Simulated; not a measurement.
Q: The table gives one normalised radial function P(r) = r R(r) (large component) of Db in [Rn] 5f13 6d4 7s2 (r in bohr). All-electron calculation, Dirac Kohn-Sham, PBE, spin-unpolarised, spherical densities, finite nucleus; open shells fill j = l - 1/2 first; Fermi nuclear charge, rms radius 5.96 fm (estimated from 0.836 A^(1/3) + 0.57 fm). Program: a radial shooting solver on a logarithmic mesh with Libxc functionals.

| r | P |
|---|---|
| 0.0006567 | 0.0191 |
| 0.0007646 | 0.0215 |
| 0.0008972 | 0.0244 |
| 0.001053 | 0.0278 |
| 0.001236 | 0.0316 |
| 0.001438 | 0.0358 |
| 0.001688 | 0.0408 |
| 0.001981 | 0.0467 |
| 0.002325 | 0.0535 |
| 0.002706 | 0.0609 |
| 0.003176 | 0.0699 |
| 0.003727 | 0.0804 |
| 0.004373 | 0.0923 |
| 0.005091 | 0.1051 |
| 0.005975 | 0.1203 |
| 0.007011 | 0.1370 |
| 0.008228 | 0.1549 |
| 0.009579 | 0.1725 |
| 0.01124 | 0.1906 |
| 0.01319 | 0.2066 |
| 0.01548 | 0.2183 |
| 0.01817 | 0.2225 |
| 0.02115 | 0.2162 |
| 0.02482 | 0.1949 |
| 0.02912 | 0.1549 |
| 0.03418 | 0.0937 |
| 0.03979 | 0.0168 |
| 0.04669 | -0.0787 |
| 0.05479 | -0.1771 |
| 0.0643 | -0.2594 |
| 0.07485 | -0.3009 |
| 0.08784 | -0.2833 |
| 0.1031 | -0.1892 |
| 0.121 | -0.0250 |
| 0.1408 | 0.1643 |
| 0.1653 | 0.3393 |
| 0.1939 | 0.4178 |
| 0.2276 | 0.3448 |
| 0.2649 | 0.1309 |
| 0.3109 | -0.1844 |
| 0.3649 | -0.4725 |
| 0.4282 | -0.6005 |
| 0.5025 | -0.4861 |
| 0.585 | -0.1643 |
| 0.6865 | 0.2958 |
| 0.8056 | 0.7310 |
| 0.9453 | 1.0148 |
| 1.101 | 1.0939 |
| 1.291 | 0.9963 |
| 1.516 | 0.7832 |
| 1.779 | 0.5373 |
| 2.07 | 0.3318 |
| 2.43 | 0.1746 |
| 2.851 | 0.0792 |
| 3.346 | 0.0304 |
| 3.895 | 0.0103 |
| 4.571 | 0.0027 |
| 5.364 | 0.0005 |
| 6.295 | 0.0001 |
| 7.329 | 0.0000 |
| 8.6 | 0.0000 |
| 10.09 | 0.0000 |

Which n and l does it have? It may be an empty orbital.

A: n = 6, l = 1: the number of nodes gives n - l - 1 = 4, the rise at small r points to l (for j = l - 1/2 the large component starts outside the nucleus as r^gamma with gamma = sqrt(l^2 - (Z/c)^2) = 0.64 and the r^(l+1) term takes over further out; the orbital of l - 1 with the same j starts with the same power, but with a larger coefficient, and does not steepen), and the extent must fit the shell. The curve is that of 6p1/2; the two j differ most near the nucleus, where j = l - 1/2 has the larger amplitude, and in heavy atoms j = l - 1/2 is also the more compact. 6p1/2: eigenvalue -57.174 eV, 4 radial nodes at r = 0.0410, 0.124, 0.284, 0.621 bohr, <r> = 1.21 bohr, 90 % of the charge inside 1.73 bohr.

Run time: the calculation behind this took 0.28 s of wall time on one thread (processor not recorded).
